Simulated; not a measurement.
Born–Oppenheimer molecular dynamics of ClH$_{3}$Sn (5 atoms, charge 0, multiplicity 1). It starts at the highest image of a converged band, a first-order saddle point between two minima.

Method: RKS PBE-D4/def2-SVP.

```json
{"ensemble": "NVE (velocity Verlet)", "time step": "0.5 fs", "steps asked": "200", "starting velocities drawn for": "300 K", "seed": "4982"}
```

Frames 0.5 fs apart, positions in Å, forces in eV/Å.

Velocities at 80.0 fs (Å/ps):

```
Sn -1.67 0.14 2.60
Cl 7.28 2.25 -9.85
H -19.84 -27.20 25.50
H -11.27 -29.57 7.33
H -28.61 -38.53 7.72
```

```xyz
5
Properties=species:S:1:pos:R:3:forces:R:3 time_fs=80.0 energy_less_start_eV=-0.499 T=1587
Sn -0.419 -0.247 0.393 -1.52 -1.37 -0.52
Cl 0.984 0.225 -1.492 0.16 0.56 0.63
H -1.112 -1.560 -0.483 -0.21 -0.16 -0.16
H -1.903 0.421 1.035 0.31 0.98 -0.50
H -0.193 -1.141 1.817 1.25 -0.01 0.55
5
Properties=species:S:1:pos:R:3:forces:R:3 time_fs=80.5 energy_less_start_eV=-0.468 T=1506
Sn -0.420 -0.247 0.394 -1.49 -1.53 -0.51
Cl 0.987 0.226 -1.497 0.09 0.52 0.71
H -1.122 -1.573 -0.471 -0.15 -0.07 -0.15
H -1.908 0.408 1.038 0.30 1.01 -0.49
H -0.206 -1.161 1.821 1.25 0.07 0.44
5
Properties=species:S:1:pos:R:3:forces:R:3 time_fs=81.0 energy_less_start_eV=-0.439 T=1433
Sn -0.421 -0.247 0.395 -1.45 -1.70 -0.48
Cl 0.991 0.227 -1.502 0.02 0.49 0.78
H -1.132 -1.587 -0.459 -0.09 0.03 -0.13
H -1.913 0.397 1.040 0.29 1.03 -0.49
H -0.216 -1.180 1.827 1.23 0.15 0.32
5
Properties=species:S:1:pos:R:3:forces:R:3 time_fs=81.5 energy_less_start_eV=-0.414 T=1367
Sn -0.422 -0.247 0.396 -1.42 -1.88 -0.45
Cl 0.995 0.228 -1.507 -0.05 0.45 0.85
H -1.143 -1.601 -0.447 -0.03 0.12 -0.11
H -1.916 0.388 1.041 0.28 1.05 -0.48
H -0.222 -1.198 1.833 1.21 0.25 0.19
5
Properties=species:S:1:pos:R:3:forces:R:3 time_fs=82.0 energy_less_start_eV=-0.391 T=1307
Sn -0.423 -0.247 0.398 -1.39 -2.04 -0.42
Cl 0.998 0.229 -1.512 -0.12 0.42 0.92
H -1.154 -1.615 -0.435 0.03 0.22 -0.09
H -1.920 0.382 1.040 0.28 1.06 -0.47
H -0.226 -1.216 1.840 1.19 0.35 0.07
5
Properties=species:S:1:pos:R:3:forces:R:3 time_fs=82.5 energy_less_start_eV=-0.370 T=1255
Sn -0.424 -0.247 0.399 -1.35 -2.19 -0.39
Cl 1.002 0.231 -1.516 -0.18 0.39 0.98
H -1.165 -1.628 -0.424 0.09 0.30 -0.08
H -1.922 0.378 1.039 0.28 1.07 -0.46
H -0.228 -1.234 1.847 1.16 0.44 -0.05
5
Properties=species:S:1:pos:R:3:forces:R:3 time_fs=83.0 energy_less_start_eV=-0.353 T=1211
Sn -0.425 -0.247 0.400 -1.31 -2.33 -0.37
Cl 1.006 0.232 -1.521 -0.24 0.35 1.03
H -1.175 -1.640 -0.412 0.14 0.38 -0.06
H -1.924 0.377 1.036 0.27 1.07 -0.45
H -0.226 -1.250 1.853 1.13 0.53 -0.15
5
Properties=species:S:1:pos:R:3:forces:R:3 time_fs=83.5 energy_less_start_eV=-0.340 T=1177
Sn -0.426 -0.247 0.401 -1.26 -2.46 -0.35
Cl 1.009 0.233 -1.526 -0.30 0.32 1.09
H -1.185 -1.652 -0.401 0.19 0.45 -0.05
H -1.925 0.378 1.032 0.27 1.06 -0.43
H -0.222 -1.265 1.860 1.10 0.62 -0.25
5
Properties=species:S:1:pos:R:3:forces:R:3 time_fs=84.0 energy_less_start_eV=-0.331 T=1154
Sn -0.427 -0.247 0.403 -1.21 -2.56 -0.34
Cl 1.013 0.234 -1.530 -0.35 0.29 1.14
H -1.195 -1.662 -0.390 0.22 0.51 -0.04
H -1.926 0.382 1.027 0.28 1.06 -0.42
H -0.214 -1.279 1.866 1.06 0.69 -0.34
5
Properties=species:S:1:pos:R:3:forces:R:3 time_fs=84.5 energy_less_start_eV=-0.328 T=1146
Sn -0.428 -0.248 0.404 -1.16 -2.64 -0.33
Cl 1.016 0.236 -1.534 -0.40 0.27 1.18
H -1.204 -1.671 -0.380 0.26 0.57 -0.04
H -1.925 0.389 1.022 0.28 1.05 -0.40
H -0.205 -1.291 1.871 1.02 0.76 -0.42
5
Properties=species:S:1:pos:R:3:forces:R:3 time_fs=85.0 energy_less_start_eV=-0.330 T=1152
Sn -0.429 -0.248 0.405 -1.10 -2.70 -0.33
Cl 1.020 0.237 -1.539 -0.45 0.24 1.23
H -1.213 -1.679 -0.369 0.29 0.61 -0.04
H -1.925 0.398 1.015 0.29 1.03 -0.38
H -0.193 -1.301 1.875 0.98 0.83 -0.48
5
Properties=species:S:1:pos:R:3:forces:R:3 time_fs=85.5 energy_less_start_eV=-0.339 T=1175
Sn -0.430 -0.248 0.406 -1.04 -2.74 -0.34
Cl 1.023 0.239 -1.543 -0.50 0.21 1.27
H -1.221 -1.685 -0.358 0.31 0.64 -0.04
H -1.923 0.409 1.007 0.29 1.01 -0.36
H -0.179 -1.309 1.878 0.94 0.88 -0.53
```

Of the whole run (100 fs, mean temperature of the second half 2374 K): The conserved energy stayed within 0.15 meV per atom of its start (net change -0.14 meV per atom), so the integration is sound. The system heated up, since it started high on the potential surface and ran downhill. A run of 0.1 ps of so small a system gives no equilibrium averages. The orbitals stay closed-shell, which can raise the energy where a bond breaks towards radicals; this wasn't checked here.

The run took 3.9 min on 1 CPU thread of a shared host.
